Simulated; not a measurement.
One start relaxed at several levels (unnamed code in def2-TZVP; PBE unrestricted, r2SCAN unrestricted, B3LYP (VWN5) unrestricted, PBE0 unrestricted): TiCl3(OSiH3), multiplicity 1.

```xyz
9

Ti    -0.9313     0.9418     0.7104
Cl    -0.7621     3.0311     0.8332
Cl    -0.5299     0.2092     2.6613
Cl    -2.9613     0.4732     0.3896
O      0.0719     0.2024    -0.4434
Si     1.1104    -0.9699    -0.9140
H      2.1997    -1.0175     0.0144
H      1.5219    -0.6398    -2.3136
H      0.2808    -2.2304    -0.9378
```
Charge 0, spin multiplicity 1.

Bonds are judged by distance (1.2 times the sum of covalent radii, 1.32 for bridging hydrogen, 1.5 where pieces are held stiffly; atoms across a flat four-ring of two O, N, S or halogen bridges, and doubly bridged s-block atoms, are not joined).

| level | first stationary point | lowering from it (kcal/mol) | final structure | point group | Cl–Ti bonds (Å) | O–Si bonds (Å) | O–Ti bonds (Å) | lowest mode (cm⁻¹) | rough cost (core-s, shared machine) |
|---|---|---|---|---|---|---|---|---|---|
| PBE | minimum | 0.0 | lost Ti–Si, centre tetrahedral (bonds: 3 Cl–Ti, 3 H–Si, 1 O–Si, 1 O–Ti) | C3v | 2.199 | 1.675 | 1.766 | 33 | 2000 |
| r2SCAN | minimum | 0.0 | lost Ti–Si, centre tetrahedral (bonds: 3 Cl–Ti, 3 H–Si, 1 O–Si, 1 O–Ti) | C3v | 2.189 | 1.659 | 1.757 | 22 | 3000 |
| B3LYP (VWN5) | minimum | 0.0 | lost Ti–Si, centre tetrahedral (bonds: 3 Cl–Ti, 3 H–Si, 1 O–Si, 1 O–Ti) | C3 | 2.199 | 1.666 | 1.757 | 31 | 4000 |
| PBE0 | minimum | 0.0 | lost Ti–Si, centre tetrahedral (bonds: 3 Cl–Ti, 3 H–Si, 1 O–Si, 1 O–Ti) | C3v | 2.181 | 1.660 | 1.744 | 32 | 4000 |

The Ti–Si contact that is lost is no chemical bond: the rough start, bent at O, puts the two atoms just inside the distance limit. C3 differs from C3v here only by a slight twist of SiH3 against TiCl3, a very soft motion on which a relaxation can stop early, so the label does not show a real difference between the levels.

No other multiplicity that converged ends lower. At the end point <S²> = 0.00.
